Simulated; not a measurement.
Input (PBE/def2-TZVPD):

Input:
```yaml
crystal:
  periodic: [false, false, false]
  atoms:
    - {symbol: Ca, position_ang: [-0.00000000, -0.00000000, -1.12308380]}
    - {symbol: Cl, position_ang: [0.00000000, 0.00000000, 1.32127506]}
basis:
  gaussian:
    orbitals: def2-TZVPD
hamiltonian:
  xc: {name: PBE}
total_charge: 1
```

Output:

```
WARN dft: RAYON_NUM_THREADS=1 ignored (pool sized by the plan → 1); use --threads N
Functional definition: PBE
integrals: 0.02 GiB planned
647 factors; their error is unknown
mean field: 0.17 GiB planned
mean field evaluation 1: about -30936.3793 eV, gradient 5.9e1 eV
mean field evaluation 2: about -30705.6800 eV, gradient 1.8e2 eV
mean field evaluation 4: about -30944.8768 eV, gradient 1.6e1 eV
mean field evaluation 8: about -30945.6440 eV, gradient 4.7e-2 eV
mean field -30945.60126453 eV, -1137.2298707894 hartree, gradient 5.6e-5 eV, S^2 0.000000; 0 other end points of the search recorded, 0 dependent functions left out
reference -30945.60131427 eV, -1137.2298726174 hartree; 18, 18 occupied and 64, 64 virtual orbitals, 647 factors
Total energy: -30945.60131427 eV, -1137.2298726174 hartree
```
